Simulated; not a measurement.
Coulomb parameter of the 5f shell of the neptunium ion Np2+ in the model configuration [Rn] 5f4 7p1, as a second difference U = [E(n + 0.5) + E(n - 0.5) - 2 E(n)] / (0.5)^2 with all orbitals relaxed. "Bare": the charge of the atom changes with n. "Screened": the 7p shell takes up the change at fixed total charge, which measures U(5f,5f) + U(7p,7p) - 2 U(5f,7p). Method: scalar-relativistic Kohn-Sham, PBE, spin-unpolarised, spherical densities, finite nucleus; Fermi nuclear charge, rms radius 5.7436 fm; computed with a radial shooting solver on a logarithmic mesh with Libxc functionals.

| case | configuration | E - E(n) (eV) |
|---|---|---|
| start | [Rn] 5f4 7p1 | 0.000 |
| bare +0.5 | [Rn] 5f4.5 7p1 | -8.668 |
| bare -0.5 | [Rn] 5f3.5 7p1 | 11.841 |
| screened +0.5 | [Rn] 5f4.5 7p0.5 | -3.864 |
| screened -0.5 | [Rn] 5f3.5 7p1.5 | 5.024 |

U(bare) = 12.692 eV, U(screened by 7p) = 4.642 eV, against the Slater integral F0(5f,5f) = 18.297 eV with frozen orbitals.

Cost: 5 timed runs behind this needed 0.18 to 0.2 s of wall time each (median 0.19 s), on one thread (processor not recorded).
